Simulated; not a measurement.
Program: an electronic-structure code. Geometries: PBE0-D4/def2-TZVP. ΔE: electronic, gas phase. CBS: MP2 limit from def2 TZ/QZ plus the TZ coupled-cluster correction, frozen cores. This one scheme is used for every species. Functionals use def2-TZVPP. B3LYP here is the variant with VWN-RPA as its local correlation; programs differ in this. Elements past krypton have def2 core potentials. For Sn outer-core shells are correlated without core-valence functions, which leaves a few kJ/mol of doubt a bond. Each species was taken in one conformer, which may not be the lowest.

Consider the hydrogenolysis of a C–F bond: `FC[S][SnH2][Cl]` + H₂ → `C[S][SnH2][Cl]` + H–F.

`FC[S][SnH2][Cl]`:

Z-matrix (Å, degrees):
```
C
S 1 1.803
F 1 1.374 2 112.5
H 1 1.091 2 110.8 3 -121.3
H 1 1.092 2 106.1 3 118.7
Sn 2 2.392 1 98.9 3 67.8
Cl 6 2.335 2 105.4 1 51.4
H 6 1.698 2 113.3 1 -63.3
H 6 1.699 2 108.1 1 167.0
```

H₂:

Z-matrix (Å, degrees):
```
H
H 1 0.746
```

`C[S][SnH2][Cl]`:

```xyz
9

C     0.194    0.088    1.612
S     0.150   -1.369    0.526
Sn   -0.331   -0.293   -1.536
Cl    1.403    1.225   -1.941
H     0.966    0.789    1.295
H    -0.774    0.588    1.653
H     0.440   -0.281    2.608
H    -0.328   -1.433   -2.794
H    -1.721    0.686   -1.422
```

H–F:

Z-matrix (Å, degrees):
```
F
H 1 0.920
```

(1) Is it downhill or uphill in electronic energy at CCSD(T)/CBS, and by how much? (Estimate.)

(2) What do these levels give: PBE-D4, B3LYP-D4, ωB97X-V, ωB97M-V, B2PLYP, r2SCAN, B3LYP, HF/def2-TZVPP, CCSD/def2-TZVPP, MP2/def2-QZVPP, MP2/CBS(def2), CCSD/CBS(def2)? (Estimate.)

Largest T1 diagnostic among the species: 0.012.

Answers

(1) Computed: Downhill: ΔE = -107.7 kJ/mol.

(2) Computed: PBE-D4 -91.4, B3LYP-D4 -93.8, ωB97X-V -93.6, ωB97M-V -96.2, B2PLYP -100.5, r2SCAN -92.1, B3LYP -96.4, HF/def2-TZVPP -107.4, CCSD/def2-TZVPP -107.9, MP2/def2-QZVPP -112.3, MP2/CBS(def2) -113.5, CCSD/CBS(def2) -111.0 kJ/mol.

From PBE to PBE0 (25 % exact exchange), in def2-TZVPP and without D4, ΔE moves by −9.2 kJ/mol.

Wall-clock times of runs on species here (2 to 9 atoms): B97M-V/def2-TZVPP single point (3 runs), 0.15 to 14 s each on 2 threads; PBE0-D4/def2-TZVP vibrational analysis (3 runs), 0.15 s to 5.9 min each on 2 threads; PBE0-D4/def2-TZVPP single point (4 runs), 0.05 to 7 s each on 2 to 4 threads; B3LYP-D4/def2-TZVPP single point (4 runs), 0.1 to 11 s each on 2 to 4 threads; wB97M-V/def2-TZVPP single point (4 runs), 0.15 to 23 s each on 2 to 4 threads; PBE0-D4/def2-TZVP relaxation (4 runs), 0.15 to 91 s each on 2 to 4 threads. The processor was Arm Neoverse N1 (where recorded). Some hosts were shared with other jobs. The program was a development build.
